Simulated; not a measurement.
Coulomb parameter of the 6d shell of the hassium ion Hs3+ in the model configuration [Rn] 5f14 6d2.5 7s1 7p1.5, as a second difference U = [E(n + 0.25) + E(n - 0.25) - 2 E(n)] / (0.25)^2 with all orbitals relaxed. "Bare": the charge of the atom changes with n. "Screened": the 7p shell takes up the change at fixed total charge, which measures U(6d,6d) + U(7p,7p) - 2 U(6d,7p). Calculated with a radial shooting solver on a logarithmic mesh with Libxc functionals: scalar-relativistic Kohn-Sham, PBE, spin-unpolarised, spherical densities, finite nucleus; Fermi nuclear charge, rms radius 5.97 fm (estimated from 0.836 A^(1/3) + 0.57 fm).

case                          configuration  E - E(n) (eV)
start             [Rn] 5f14 6d2.5 7s1 7p1.5          0.000
bare +0.25       [Rn] 5f14 6d2.75 7s1 7p1.5         -9.287
bare -0.25       [Rn] 5f14 6d2.25 7s1 7p1.5         10.011
screened +0.25  [Rn] 5f14 6d2.75 7s1 7p1.25         -3.527
screened -0.25  [Rn] 5f14 6d2.25 7s1 7p1.75          3.621

U(bare) = 11.586 eV, U(screened by 7p) = 1.488 eV, against the Slater integral F0(6d,6d) = 14.052 eV with frozen orbitals.

Timing: 5 timed runs behind this took 0.21 to 0.22 s of wall time each (median 0.22 s), on one thread (processor not recorded).
